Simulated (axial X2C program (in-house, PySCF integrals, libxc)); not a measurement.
Spin–orbit effects down a group: molecules with Li (ions), CCSD

Calculated with an in-house relativistic program for diatomic molecules, spin-free (one-electron X2C) or two-component (2c: spin–orbit coupling with atomic mean-field Coulomb and Gaunt terms, which also bring small scalar terms), in Dyall basis sets with cores contracted in-house; open shells are unrestricted.

Basis sets: Bh dyall-cv3z, Li dyall-cv3z, Mn dyall-cv3z, Re dyall-cv3z, Tc dyall-cv3z. Frozen shells (counts by l): LiMn⁺ Mn 3s2p, Li 1s, 7 electrons correlated; LiTc⁺ Tc 4s3p1d, Li 1s, 7 electrons correlated; LiRe⁺ Re 5s4p2d1f, Li 1s, 7 electrons correlated; LiBh⁺ Bh 6s5p3d2f, Li 1s, 7 electrons correlated. Coupled cluster in natural virtuals with an MP2 remainder. Where the outer core of a metal is frozen, bonds come out longer and ionisation energies lower.

```json
{"molecule": "LiMn⁺", "spin-free state": "M_S = 5/2, Λ = 0", "Re (Å)": "2.919", "ωe (cm⁻¹)": "253.4", "De (eV)": "0.77", "2c state": "Ω = 5/2", "Re 2c (Å)": "2.919", "ωe 2c (cm⁻¹)": "253.4", "De 2c (eV)": "0.77"}
{"molecule": "LiTc⁺", "spin-free state": "?", "Re (Å)": "?", "ωe (cm⁻¹)": "?", "De (eV)": "?", "2c state": "?", "Re 2c (Å)": "?", "ωe 2c (cm⁻¹)": "?", "De 2c (eV)": "?"}
{"molecule": "LiRe⁺", "spin-free state": "M_S = 5/2, Λ = 0", "Re (Å)": "2.890", "ωe (cm⁻¹)": "264.4", "De (eV)": "0.76", "2c state": "Ω = 5/2", "Re 2c (Å)": "2.890", "ωe 2c (cm⁻¹)": "264.3", "De 2c (eV)": "0.76"}
{"molecule": "LiBh⁺", "spin-free state": "M_S = 5/2, Λ = 0", "Re (Å)": "2.847", "ωe (cm⁻¹)": "278.1", "De (eV)": "0.70", "2c state": "Ω = 5/2", "Re 2c (Å)": "2.837", "ωe 2c (cm⁻¹)": "277.1", "De 2c (eV)": "0.65"}
```

Task: Estimate the 2c Re and ωe of LiTc⁺ as the mean of its neighbours in the table.

Result: Re ≈ 2.905 Å, ωe ≈ 258.9 cm⁻¹. The CCSD runs give the row below, so the estimate misses by -0.022 Å and -4.9 cm⁻¹.

| molecule | spin-free state | Re (Å) | ωe (cm⁻¹) | De (eV) | 2c state | Re 2c (Å) | ωe 2c (cm⁻¹) | De 2c (eV) |
| --- | --- | --- | --- | --- | --- | --- | --- | --- |
| LiTc⁺ | M_S = 5/2, Λ = 0 | 2.926 | 263.9 | 0.96 | Ω = 5/2 | 2.926 | 263.8 | 0.96 |

Fragments in 2c: Mn + Li+, Tc + Li+, Re + Li+, Bh + Li+. Each entry is the lowest single determinant of a limited PBE0 search at one distance. De goes to single-determinant-based atoms at the same level (for ions the charge split of lowest energy) and is withheld (n/a) where an atom does not fit its ground term or J level. Main or longest-lived isotopes. One determinant is a doubtful description, or other states lie close, for LiMn⁺, LiTc⁺, LiRe⁺, LiBh⁺; these need not be ground states, and all values refer to the states named. With several unpaired electrons the Ω given is that of one determinant, not necessarily of the lowest component.

Cost: 8 timed runs behind this (inputs of 2 atoms) needed 13 to 25 s of wall time each (median 16 s), on one thread of various AMD EPYC, Arm Neoverse and Intel Xeon processors (where recorded). Some hosts were shared, so the times are rough.
